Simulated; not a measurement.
Input:

Input:
```yaml
crystal:
  periodic: [false, false, false]
  atoms:
    - {symbol: B, position_ang: [0.46872712, -0.11419812, -0.35255247]}
    - {symbol: H, position_ang: [0.22973033, -0.49311382, 0.95207054]}
    - {symbol: H, position_ang: [-0.62427282, 0.63997302, -0.58774828]}
basis:
  gaussian:
    orbitals: def2-TZVP
hamiltonian:
  xc: b3lyp
  dispersion: d3bj
total_charge: -1
relax: {f_tol: 0.002, max_steps: 150}
```

Problem. Which total energy does the run end on?

Solution. -25.94816 Eh (B3LYP-D3(BJ)/def2-TZVP). The basis has 43 functions.
